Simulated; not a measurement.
Values are calculated unless marked as measured or tabulated.
Am IV, 92 electrons, occupied as [Rn] 5f6.

Code: a radial shooting solver on a logarithmic mesh with Libxc functionals. Model: Dirac Kohn-Sham, PBE, spin-unpolarised, spherical densities, finite nucleus; open shells fill j = l - 1/2 first; Fermi nuclear charge, rms radius 5.9048 fm.

Energy parts (eV):
| part | energy |
|---|---|
| total | -829803.23 |
| kinetic | 1032906.08 |
| electron-nucleus | -2154652.64 |
| Hartree | 305748.76 |
| exchange-correlation | -13805.43 |

Orbitals (lengths in bohr, moments of r in powers of bohr; r(max) is where P^2 peaks):
orbital  occ.  eigenvalue (eV)    r(max)  small-component weight
1s1/2       2        -125104.4  0.007664                1.37e-01
2s1/2       2        -23675.75   0.04622                3.26e-02
2p1/2       2        -22885.11   0.03266                3.28e-02
2p3/2       4        -18391.04   0.04199                2.73e-02
3s1/2       2        -6057.801    0.1307                1.12e-02
3p1/2       2        -5690.970    0.1206                1.12e-02
3p3/2       4        -4646.801    0.1391                9.60e-03
3d3/2       4        -4061.480    0.1067                9.50e-03
3d5/2       6        -3853.456    0.1115                9.10e-03
4s1/2       2        -1591.565    0.2903                4.13e-03
4p1/2       2        -1423.278    0.2858                4.03e-03
4p3/2       4        -1146.639    0.3212                3.41e-03
4d3/2       4        -877.8138    0.3084                3.20e-03
4d5/2       6        -827.4614    0.3184                3.05e-03
4f5/2       6        -473.6594    0.2688                2.71e-03
4f7/2       8        -460.1760    0.2732                2.65e-03
5s1/2       2        -378.2166    0.5981                1.37e-03
5p1/2       2        -311.0476    0.6131                1.27e-03
5p3/2       4        -243.0392    0.6853                1.05e-03
5d3/2       4        -144.1739    0.7343                8.51e-04
5d5/2       6        -134.0239    0.7576                8.02e-04
6s1/2       2         -76.9328     1.263                3.37e-04
6p1/2       2         -57.0442     1.371                2.72e-04
6p3/2       4         -45.7167     1.565                2.07e-04
5f5/2       6         -29.6720    0.9411                3.95e-04
5f7/2       0         -28.4077    0.9598                3.77e-04

The highest occupied level is 5f5/2 at -29.672 eV. For comparison, the ionisation energy in NIST's Atomic Spectra Database is 36.8 eV (semi-empirical). In exact Kohn-Sham theory the highest level is minus the ionisation energy, but local and semilocal functionals leave it too shallow, through self-interaction and a potential that decays too fast; potentials with the right tail come closer. The density falls to 0.001 e/bohr^3 at r = 3.49 bohr. Summed over all electrons, <r^2> = 50.69 bohr^2, which gives a Langevin (diamagnetic) susceptibility term of -40.2 x 10^-6 cm^3/mol. The electron density at the nucleus is 7.882e+06 e/bohr^3.

Beside tabulated values, note that spin-unpolarised runs miss the spin-polarisation part of the exchange energy of open shells.

Time and hardware: the calculation behind this needed 0.18 s of wall time on one thread (processor not recorded).
